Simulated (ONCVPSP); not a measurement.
neodymium: what ONCVPSP 4.0.1 does with a changed input

Command:

```bash
oncvpsp.x < Nd.dat > Nd.out
```

Input:

```
# ATOM AND REFERENCE CONFIGURATION
# atsym  z   nc   nv     iexc    psfile
  Nd 60.00    8    5        4      upf
#
#   n    l    f
    1    0    2.00
    2    0    2.00
    2    1    6.00
    3    0    2.00
    3    1    6.00
    3    2   10.00
    4    0    2.00
    4    1    6.00
    4    2   10.00
    4    3    4.00
    5    0    2.00
    5    1    6.00
    6    0    2.00
#
# PSEUDOPOTENTIAL AND OPTIMIZATION
# lmax
    3
#
#   l,   rc,      ep,       ncon, nbas, qcut
    0    1.90    0.00    4    7    5.10
    1    2.40    0.00    5    8    6.60
    2    0.70    0.00    4    7   11.50
    3    1.10    0.00    4    9   15.50
#
# LOCAL POTENTIAL
# lloc, lpopt,  rc(5),   dvloc0
    4    5    0.55    4.00
#
# VANDERBILT-KLEINMAN-BYLANDER PROJECTORs
# l, nproj, debl
    0    2    3.60
    1    2    1.70
    2    2    3.50
    3    2    1.00
#
# MODEL CORE CHARGE
# icmod, fcfact, rcfact
    0    0.00    0.00
#
# LOG DERIVATIVE ANALYSIS
# epsh1, epsh2, depsh
   -6.00    5.00    0.04
#
# OUTPUT GRID
# rlmax, drl
    6.00    0.00
#
# TEST CONFIGURATIONS
# ncnf
    4
# nvcnf
#   n    l    f
    5
    4    2   10.00
    4    3    4.00
    5    0    2.00
    5    1    6.00
    6    0    1.00
#
    5
    4    2   10.00
    4    3    4.00
    5    0    2.00
    5    1    6.00
    6    0    0.00
#
    5
    4    2   10.00
    4    3    3.00
    5    0    2.00
    5    1    6.00
    6    0    0.00
#
    6
    4    2   10.00
    4    3    4.00
    5    0    2.00
    5    1    6.00
    6    0    0.00
    5    2    1.00
#
```

This is an input that runs to its end, with one change: drl set to zero. The unchanged file is no sound one. Note: ghosts flagged at negative energy: s at -1092.2 eV, s at -9.5 eV, p at -490.3 eV; no localised positive-energy state flagged. A true bound ghost makes a file unfit for plane-wave use.

Problem. How does the run end?

Solution. The program refuses the input: "test_data: must have drl > 0.0".

```
ONCVPSP  (Optimized Norm-Conservinng Vanderbilt PSeudopotential)
scalar-relativistic version 4.0.1

test_data: must have drl > 0.0
ERROR: test_data found   1 ERROR; stopping
```
